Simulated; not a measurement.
He+, configuration 1s0.75 2p0.25 (fractional occupations, a model configuration). Method: Dirac Kohn-Sham, PBE, spin-unpolarised, spherical densities, point nucleus; open shells fill j = l - 1/2 first; computed with a radial shooting solver on a logarithmic mesh with Libxc functionals.

Unscreened Slater integrals over Kohn-Sham orbitals (hartree). Large and small components are both included. Empty in this configuration: 2s1/2.

\begin{tabular}{lr}
integral & value \\ \hline
F0(2p1/2,2p1/2) & 0.28420 \\
F0(2p1/2,1s1/2) & 0.38945 \\
G1(2p1/2,1s1/2) & 0.058143 \\
F0(2p1/2,2s1/2) & 0.26749 \\
G1(2p1/2,2s1/2) & 0.15919 \\
F0(1s1/2,1s1/2) & 1.2381 \\
F0(1s1/2,2s1/2) & 0.35859 \\
G0(1s1/2,2s1/2) & 0.031815 \\
F0(2s1/2,2s1/2) & 0.25643 \\
\end{tabular}

Time and hardware: the run behind this took 0.03 s on one thread of Arm Neoverse V2. The host was shared, so the time is rough.
